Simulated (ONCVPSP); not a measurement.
# Pseudopotential generation for Ga (Z = 31): ONCV, BLYP, scalar-relativistic.

ONCVPSP 4.0.1 was run on this input:

```
# ATOM AND REFERENCE CONFIGURATION
# atsym  z   nc   nv     iexc    psfile
  Ga 31.00    6    1  -106131      upf
#
#   n    l    f
    1    0    2.00
    2    0    2.00
    2    1    6.00
    3    0    2.00
    3    1    6.00
    3    2   10.00
    4    0    2.00
#
# PSEUDOPOTENTIAL AND OPTIMIZATION
# lmax
    2
#
#   l,   rc,      ep,       ncon, nbas, qcut
    0    1.55    0.00    4    7    4.50
    1    1.60    0.17    3    6    6.00
    2    1.65    0.33    4    8    5.20
#
# LOCAL POTENTIAL
# lloc, lpopt,  rc(5),   dvloc0
    4    5    1.10    1.00
#
# VANDERBILT-KLEINMAN-BYLANDER PROJECTORs
# l, nproj, debl
    0    2    2.90
    1    2    2.90
    2    2    0.70
#
# MODEL CORE CHARGE
# icmod, fcfact, rcfact
    0    0.00    0.00
#
# LOG DERIVATIVE ANALYSIS
# epsh1, epsh2, depsh
   -2.00    5.00    0.02
#
# OUTPUT GRID
# rlmax, drl
    6.00    0.01
#
# TEST CONFIGURATIONS
# ncnf
    4
# nvcnf
#   n    l    f
    2
    4    0    2.00
    4    1    1.00
#
    1
    4    0    1.00
#
    2
    4    0    2.00
    4    1    0.50
#
    2
    4    0    0.00
    4    1    3.00
#
```

Command:

```bash
oncvpsp.x < Ga.dat > Ga.out
```

The program printed (shortened: citation, most of the input echo, consistency checks and plot data are left out):

```
ONCVPSP  (Optimized Norm-Conservinng Vanderbilt PSeudopotential)
scalar-relativistic version 4.0.1

#   n    l    f        energy (Ha)
    1    0    2.00    -3.7635289E+02
    2    0    2.00    -4.6701276E+01
    2    1    6.00    -4.0702634E+01
    3    0    2.00    -5.7371640E+00
    3    1    6.00    -3.9303105E+00
    3    2   10.00    -1.0044317E+00
    4    0    2.00    -6.0152428E-01

Reference configufation results
  iterations    33
  all-electron total energy (Ha)   -1.94411837D+03

Begin loop to  construct optimized pseudo wave functions
and semi-local pseudopoentials for all angular momenta

   Wellstate for l =  0  n =  6
     eigenvalue =   2.2985
     asymptotic potential =   2.7985
     half-point radius =  3.3278

Calculating optimized projector #   1

 for l=   0

    Fraction of norm inside rc  0.204660
    Optimizing pswf for qcut=   4.51 a_B^-1,  ecut=  10.17 Ha
    Residual kinetic energy error=  3.47D-04 Ha

    Energy error per electron        Cutoff
         Ha          eV             Ha
         0.01000     0.27211        5.11
         0.00100     0.02721        7.61
         0.00010     0.00272       42.62
         0.00001     0.00027       54.43

Calculating optimized projector #   2

 for l=   0

    Fraction of norm inside rc  0.087568
    Optimizing pswf for qcut=   4.51 a_B^-1,  ecut=  10.17 Ha
    Residual kinetic energy error=  8.36D-03 Ha

    Energy error per electron        Cutoff
         Ha          eV             Ha
         0.01000     0.27211        9.89
         0.00100     0.02721       14.39
         0.00010     0.00272       38.97
         0.00001     0.00027       70.78

WARNING wellstate: moderately localized bound state found for n= 4 l=  1
WARNING scattering state with energy  0.05000000
WARNING will be used for the first projector

   Wellstate for l =  1  n =  5
     eigenvalue =   0.0500
     asymptotic potential =   0.5500
     half-point radius =  8.1386

   Wellstate for l =  1  n =  6
     eigenvalue =   2.9500
     asymptotic potential =   3.4500
     half-point radius =  3.2138

Calculating optimized projector #   1

 for l=   1

    Fraction of norm inside rc  0.055798
    Optimizing pswf for qcut=   5.99 a_B^-1,  ecut=  17.96 Ha
    Residual kinetic energy error=  1.86D-05 Ha

    Energy error per electron        Cutoff
         Ha          eV             Ha
         0.01000     0.27211        1.72
         0.00100     0.02721        6.06
         0.00010     0.00272        9.26
         0.00001     0.00027       37.91

Calculating optimized projector #   2

 for l=   1

    Fraction of norm inside rc  0.100859
    Optimizing pswf for qcut=   5.99 a_B^-1,  ecut=  17.96 Ha
    Residual kinetic energy error=  5.84D-03 Ha

    Energy error per electron        Cutoff
         Ha          eV             Ha
         0.01000     0.27211       13.53
         0.00100     0.02721       56.20
         0.00010     0.00272       89.70

   Wellstate for l =  2  n =  4
     eigenvalue =   0.3300
     asymptotic potential =   0.8300
     half-point radius =  3.2298

   Wellstate for l =  2  n =  5
     eigenvalue =   1.0300
     asymptotic potential =   1.5300
     half-point radius =  4.1930

Calculating optimized projector #   1

 for l=   2

    Fraction of norm inside rc  0.094445
    Optimizing pswf for qcut=   5.21 a_B^-1,  ecut=  13.57 Ha
    Residual kinetic energy error=  4.21D-02 Ha

    Energy error per electron        Cutoff
         Ha          eV             Ha
         0.01000     0.27211       46.08
         0.00100     0.02721       83.97
         0.00010     0.00272      110.33

Calculating optimized projector #   2

 for l=   2

    Fraction of norm inside rc  0.093264
    Optimizing pswf for qcut=   5.21 a_B^-1,  ecut=  13.57 Ha
    Residual kinetic energy error=  2.30D-02 Ha

    Energy error per electron        Cutoff
         Ha          eV             Ha
         0.01000     0.27211       44.17
         0.00100     0.02721      108.36
         0.00010     0.00272      136.46
         0.00001     0.00027      189.96

Construct Vanderbilt / Kleinmman-Bylander projectors

B matrix Hermiticity error, ll=   0
   1   2   -1.5226E-04

  Orthonormal projector coefficients  2.5820E+01  3.8145E+00

B matrix Hermiticity error, ll=   1
   1   2    8.7989E-05

  Orthonormal projector coefficients  7.2476E+00  1.5851E+00

B matrix Hermiticity error, ll=   2
   1   2    2.7847E-05

  Orthonormal projector coefficients -2.0714E+01  8.3388E+00

Pseudoatom total energy   -1.891352

Diagnostic tests using Vanderbilt-Kleinman-Bylander pseudopotentials
  1 or more projectors used as specified by nproj input data

   l    rcore       rmatch      e in        delta e   norm test  slope test

   0   1.5507269   1.5978104  -0.6015243   0.0000009   0.9999639   0.9999436
run_diag: lschvkbbe ERROR   2   1   0  60  2.29847572E+00  2.01862815E+00
   0   1.5507269   1.5978104   2.2984757  -0.2798476   0.1834127   0.2551643

   1   1.6073972   1.6562013   0.0500000  -0.0001335   0.9999844   0.9999844
   1   1.6073972   1.6562013   2.9500000   0.0004004   1.0003654   1.0003654

   2   1.6562013   1.7064872   0.3300000   0.0000122   1.0002690   1.0002690
   2   1.6562013   1.7064872   1.0300000   0.0000248   1.0001414   1.0001414

 Testing for bound ghosts
   n   l    E NL Schr. Eq   E Basis Diag.   E Cutoff

       0                       -1.148366     77.23  WARNING - GHOST(-)
   1   0       -0.601523       -0.583712     77.23

   2   1       -0.335073       -0.286437     58.86

       2                       -0.851475    124.01  WARNING - GHOST(-)

 Testing for highly-localized positive-energy ghosts
       l    <radius>/rc     E Basis Diag.   E Cutoff

       0        0.822965       30.376037     77.23  WARNING - GHOST(+)

       1        0.734107        5.394304     58.86  WARNING - GHOST(+)

Test configuration 0

   n   l     f        eae           eps        diff
   1   0  2.0000 -376.35289269
   2   0  2.0000  -46.70127618
   2   1  6.0000  -40.70263360
   3   0  2.0000   -5.73716401
   3   1  6.0000   -3.93031046
   3   2 10.0000   -1.00443169
   4   0  2.0000   -0.60152428   -0.60152336    9.18D-07

    Total energies and differences
      AE_ref= -1.94411837D+03  AE_tst= -1.94411837D+03  dif=  0.00D+00
      PS_ref= -1.89135241D+00  PS_tst= -1.89135241D+00  dif=  0.00D+00
      PSP excitation error=  0.00D+00

Test configuration 1

   n   l     f        eae           eps        diff
   1   0  2.0000 -376.04515450
   2   0  2.0000  -46.39645952
   2   1  6.0000  -40.39745344
   3   0  2.0000   -5.43174658
   3   1  6.0000   -3.62479200
   3   2 10.0000   -0.69971297
   4   0  2.0000   -0.32728253   -0.32750184   -2.19D-04
   4   1  1.0000   -0.09237220   -0.09387614   -1.50D-03

    Total energies and differences
      AE_ref= -1.94411837D+03  AE_tst= -1.94432669D+03  dif= -2.08D-01
      PS_ref= -1.89135241D+00  PS_tst= -2.10071590D+00  dif= -2.09D-01
      PSP excitation error=  1.04D-03

Test configuration 2

psatom: WARNING lschvkbb convergence error n,l,iter=   1   0  17
ea(ii),et,emin,emax -6.921797E-01 -7.023508E-01 -7.023508E-01 -7.023508E-01
run_config: WARNING for fully non-local PS atom, stg. 1
 WARNING no output for configuration 3

Test configuration 3

   n   l     f        eae           eps        diff
   1   0  2.0000 -376.18730045
   2   0  2.0000  -46.53759266
   2   1  6.0000  -40.53871691
   3   0  2.0000   -5.57312833
   3   1  6.0000   -3.76622039
   3   2 10.0000   -0.84088935
   4   0  2.0000   -0.45614902   -0.45642279   -2.74D-04
   4   1  0.5000   -0.20574506   -0.20701064   -1.27D-03

    Total energies and differences
      AE_ref= -1.94411837D+03  AE_tst= -1.94425293D+03  dif= -1.35D-01
      PS_ref= -1.89135241D+00  PS_tst= -2.02621569D+00  dif= -1.35D-01
      PSP excitation error=  2.97D-04

Test configuration 4

psatom: WARNING lschvkbb convergence error n,l,iter=   1   0  12
ea(ii),et,emin,emax -7.137304E-01 -7.347404E-01 -7.347404E-01 -7.347404E-01
run_config: WARNING for fully non-local PS atom, stg. 1
 WARNING no output for configuration 5
```

Note: ghosts flagged at negative energy: s at -31.2 eV, d at -23.2 eV; GHOST(+) flagged for p at 146.8 eV. A true bound ghost makes a file unfit for plane-wave use.

The run took about 2.4 s on one core of a shared server CPU.
